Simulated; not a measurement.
The thorium ion Th3+, 87 electrons, occupied as [Rn] 7s1 (not the ground configuration). Calculated with a radial shooting solver on a logarithmic mesh with Libxc functionals: Dirac Kohn-Sham, PBE, spin-unpolarised, spherical densities, finite nucleus; Fermi nuclear charge, rms radius 5.7848 fm.

Radial electron density D(r) = 4 pi r^2 rho(r):

```
   r/bohr * D(r) (the largest magnitude, 168, reaches the edge; | marks zero)
0.0006496 |   *
0.0008874 |     *
 0.001212 |        *
 0.001656 |            *
 0.002263 |                 *
 0.003091 |                        *
 0.004223 |                                *
 0.005769 |                                       *
 0.007882 |                                           *
  0.01077 |                                           *
  0.01471 |                                        *
   0.0201 |                                       *
  0.02746 |                                             *
  0.03751 |                                                      *
  0.05124 |                                                      *
     0.07 |                                             *
  0.09564 |                                                 *
   0.1307 |                                                     *
   0.1785 |                                     *
   0.2439 |                                  *
   0.3331 |                                    *
   0.4551 |                    *
   0.6218 |            *
   0.8494 |        *
     1.16 |    *
    1.585 |  *
    2.166 |*
    2.959 *
    4.042 *
    5.522 *
    7.544 *
```

D(r) has 4 maxima, at r = 0.00918, 0.0433, 0.121, 0.303 bohr, and minima at 0.0187, 0.0764, 0.216 bohr, inside which lie 2.07, 10.89, 30.17 electrons.

The run behind this took 0.13 s (wall time) on one thread (processor not recorded).
